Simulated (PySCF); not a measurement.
The vertical singlet excitations below were computed for one of the candidates. Level of theory: TDDFT B3LYP/def2-SVPD, vertical, gas phase, core orbitals frozen in the response (PySCF 2.14.0, density-fitted response routines). Geometries: PBE0-D3(BJ)/def2-SVP, one conformer each. Relativistic effects are left out although some hold elements past zinc.

```json
{"state": "S1", "E (eV)": "5.09", "λ (nm)": "243.4", "f": "0.052"}
{"state": "S2", "E (eV)": "5.27", "λ (nm)": "235.3", "f": "0.0009"}
{"state": "S3", "E (eV)": "5.75", "λ (nm)": "215.5", "f": "0.133"}
{"state": "S4", "E (eV)": "6.40", "λ (nm)": "193.6", "f": "0.043"}
{"state": "S5", "E (eV)": "6.75", "λ (nm)": "183.6", "f": "0.011"}
{"state": "S6", "E (eV)": "6.88", "λ (nm)": "180.1", "f": "0.0045"}
```

Orbital energies (eV): HOMO-3 -9.19, HOMO-2 -7.70, HOMO-1 -7.56, HOMO -7.00, LUMO -1.21, LUMO+1 0.23, LUMO+2 0.53.

Problem. Which candidate is it? All have the formula C6H9Br.
A. `C1[C@H]2C[C@@H]([C@@H]1Br)C2`
B. `C=C1CCC[C@@H]1Br`
C. `Br[C@H]1[C@@H]2CC[C@H]1C2`

Solution. B. Its S1, at 5.09 eV, is the lowest among the candidates; the nearest of the others has S1 at 5.98 eV. S1 is HOMO→LUMO (68%), HOMO-2→LUMO (29%). Löwdin shares by element: HOMO carbon 58% or more, bromine 29%; LUMO carbon 51% or more, bromine 31% (atoms not listed hold the other 18%). At the same level the other candidates give, for their lowest levels:
- `Br[C@@H]1C[C@H]2C[C@@H]1C2`: 6.00 eV (f 0.002); 6.07 eV (f 0.001); 7.04 eV (f 0.031); 7.12 eV (f 0.027); 7.49 eV (f 0.009); HOMO -7.42, LUMO -0.25 eV
- `Br[C@H]1[C@@H]2CC[C@H]1C2`: 5.98 eV (f 0.001); 6.14 eV (f 0.002); 7.01 eV (f 0.043); 7.17 eV (f 0.023); 7.46 eV (f 0.000); HOMO -7.35, LUMO -0.24 eV

Time and hardware: 3 timed runs behind this (TDDFT B3LYP/def2-SVPD; inputs of 16 atoms) needed 41 to 90 s of wall time each, on one thread of various AMD EPYC, Arm Neoverse and Intel Xeon processors. The hosts were shared with other jobs, which can slow a run.
